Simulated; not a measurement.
Coupled-cluster diagnostics for [Mo(1,7-C2B9H11)(CO)3]2- (C5H11B9MoO3²⁻).

Geometry of the singlet (r2SCAN-D4/def2-SVP):

```
atom    x (Å)    y (Å)    z (Å)
  B1  -2.3111   0.6601  -0.6819
  B2  -1.9849  -0.2687   0.8016
  B3  -1.4724   1.4180   0.6937
  B4  -1.0613   0.2031  -1.8754
  B5  -0.3580   0.1978   1.3710
  B6  -0.9010   1.7109  -0.9614
  B7   0.0286  -1.0083  -1.1105
  B8   0.5423   0.6886  -1.2206
  B9  -1.7321  -1.0206  -0.7864
 C10   0.1863   1.3583   0.3017
 C11  -0.5893  -1.1869   0.4636
 C12   3.4488   0.3912   0.0968
 C13   2.7143  -2.1628   0.1112
 C14   2.4308  -0.6857   2.3253
Mo15   1.8017  -0.5152   0.5057
 O16   4.4479   0.9731  -0.1637
 O17   3.2539  -3.1866  -0.1429
 O18   2.7812  -0.7855   3.4527
 H19   0.7332   2.2340   0.6614
 H20  -0.6082  -2.1686   0.9443
 H21  -3.4394   0.9835  -0.9907
 H22  -2.8215  -0.6830   1.5731
 H23  -1.9119   2.3136   1.3804
 H24  -1.2968   0.1982  -3.0665
 H25  -0.2165   0.2314   2.5690
 H26  -0.9570   2.8317  -1.4202
 H27   0.3686  -1.9746  -1.7576
 H28   1.3410   1.2193  -1.9613
 H29  -2.4171  -1.9662  -1.1127
```

In the def2 sets Mo takes a core potential; there is no spin–orbit coupling. Correlated methods freeze 17 core orbitals; core or outer-core shells of Mo are correlated, in sets that lack core-valence functions. A multiply charged anion in the gas phase is held together partly by the finite basis.

Problem. Estimate the CCSD(T) correlation energy, the shares of MP2 and (T), T1 and the reference's ⟨S²⟩ for: charge -2, singlet, own geometry in def2-SVP; and the rough time on 2 threads of AMD EPYC 7R13 on a shared host and a share (18 GiB) of an NVIDIA H100 80GB HBM3.

Solution. 
```json
{"state": "charge -2, singlet, own geometry", "basis": "def2-SVP", "correlation (eV)": "-74.051", "MP2 share (%)": "96.6", "(T) share (%)": "5.3", "T1": "0.018", "⟨S²⟩ (pure)": "0.00 (0.00)", "wall time": "28 s"}
```
Customary marks for T1 are 0.02 (closed shells), 0.045 (open shells) and about 0.05 (3d metals). T1 stays under 0.02 throughout.
